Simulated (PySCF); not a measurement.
# AtSe₂⁻, singlet: structure and spectrum

Method: PBE0 in PySCF with At def2-SVPD with ECP60, Se def2-SVPD; scalar-relativistic core potentials, no spin–orbit coupling; density-fitted integrals.

The structure is a minimum.

```xyz
3
charge -1 multiplicity 1, angstrom
At    0.0000    0.0000   -0.5822
Se    2.2463    0.0000    0.7646
Se   -2.2463    0.0000    0.7646
```

```
Point group                                                                   : C2v
Bond lengths                                                                  : At–Se 2.619 Å (×2)
Bond angles                                                                   : Se–At–Se 118.1°
Principal quadrupole moments (Buckingham, traceless) about the centre of mass : -21.85, 9.69, 12.16 D Å
Dipole moment about the centre of mass                                        : 4.12 D
Zero-point energy                                                             : 2.9 kJ/mol
Principal polarisabilities                                                    : 102.6, 114.4, 222.7 bohr³
Heat capacity Cp at 298.15 K                                                  : 56.8 J/(mol K)
Rotational constants                                                          : 0.1024, 0.0209, 0.01736 cm⁻¹
Lowest empty level                                                            : 0.86 eV
Enthalpy at 298.15 K above 0 K                                                : 14.90 kJ/mol
Entropy at 298.15 K and 1 bar                                                 : 338.2 J/(mol K)
Rotational symmetry number                                                    : 2
Highest occupied level                                                        : -1.45 eV
```

Harmonic modes (masses in u: At 209.987, Se 79.917):
```
symmetry  ω (cm⁻¹)  IR (km/mol)   μ (u)     type
      a1        64          1.7   94.15     bend
      a1       207          0.4   90.46  stretch
      b2       212         34.9  102.76  stretch
```

In C2v the vibrations span 2a1 + b2. Here b1 is antisymmetric to the molecular plane and b2 lies in it.

Charges (e); Mulliken and Löwdin values are unreliable with diffuse functions:
```
 atom  Mulliken  Löwdin  polar tensor  Mayer order to At1
  At1      0.37    0.17          0.37                   –
Se2,3     -0.68   -0.58         -0.69                1.01
```

Mulliken populations on At1 (electrons outside its core potential): s 3.89, p 10.51, d 10.23.

Outer orbital energies (eV). occupied: -12.65, -5.87, -5.33, -4.72, -2.25, -2.20, -2.10, -1.45; empty: 0.86, 2.09, 3.36, 3.71.

Counting electrons, astatine keeps 4 of its valence electrons outside its bonds, so the VSEPR class is AX2E2 and the expected shape is bent (C2v), as computed.

This need not be the most stable arrangement of these atoms. The lowest empty level of this anion is unbound, so it and the gap depend on the basis. Spin–orbit coupling, left out here, can matter for elements this heavy.

The final relaxation and frequency run took about 2.1 core-minutes on a shared host.
